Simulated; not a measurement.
Sg15+, 91 electrons, occupied as [Hg] 5f5 6p5 6f1 (not the ground configuration). All-electron calculation, Dirac Kohn-Sham, PBE, spin-unpolarised, spherical densities, finite nucleus; open shells fill j = l - 1/2 first; Fermi nuclear charge, rms radius 5.97 fm (estimated from 0.836 A^(1/3) + 0.57 fm). Program: a radial shooting solver on a logarithmic mesh with Libxc functionals.

Radial electron density D(r) = 4 pi r^2 rho(r):

| r (bohr) | D(r) (e/bohr) |
|---|---|
| 0.0009887 | 51.36 |
| 0.001142 | 59.93 |
| 0.001319 | 69.54 |
| 0.001535 | 80.79 |
| 0.001773 | 92.42 |
| 0.002048 | 104.9 |
| 0.002365 | 117.9 |
| 0.002753 | 131.8 |
| 0.003179 | 144.8 |
| 0.003672 | 156.8 |
| 0.004274 | 167.8 |
| 0.004936 | 175.8 |
| 0.005701 | 180.8 |
| 0.006637 | 182.2 |
| 0.007665 | 179.9 |
| 0.008852 | 174.6 |
| 0.01031 | 167.0 |
| 0.0119 | 160.0 |
| 0.01374 | 155.6 |
| 0.016 | 156.2 |
| 0.01848 | 163.2 |
| 0.02134 | 175.9 |
| 0.02484 | 192.4 |
| 0.02869 | 206.0 |
| 0.03314 | 212.4 |
| 0.03858 | 208.1 |
| 0.04455 | 195.2 |
| 0.05145 | 181.1 |
| 0.05942 | 174.7 |
| 0.06917 | 182.6 |
| 0.07989 | 199.5 |
| 0.09226 | 212.4 |
| 0.1074 | 207.2 |
| 0.124 | 182.9 |
| 0.1433 | 154.7 |
| 0.1668 | 141.7 |
| 0.1926 | 150.1 |
| 0.2224 | 162.1 |
| 0.259 | 155.3 |
| 0.2991 | 126.2 |
| 0.3454 | 91.46 |
| 0.4021 | 68.29 |
| 0.4643 | 61.49 |
| 0.5363 | 58.67 |
| 0.6243 | 50.73 |
| 0.721 | 39.33 |
| 0.8327 | 28.71 |
| 0.9694 | 20.20 |
| 1.119 | 13.75 |
| 1.293 | 8.304 |
| 1.493 | 4.296 |
| 1.738 | 1.840 |
| 2.007 | 0.7321 |
| 2.318 | 0.2522 |
| 2.699 | 0.06285 |
| 3.117 | 0.01166 |
| 3.6 | 0.001377 |

D(r) has 4 maxima, at r = 0.00648, 0.0337, 0.0960, 0.232 bohr, and minima at 0.0147, 0.0594, 0.167 bohr, inside which lie 2.18, 10.68, 30.14 electrons.

Time and hardware: the calculation behind this took 0.26 s on one thread (processor not recorded).
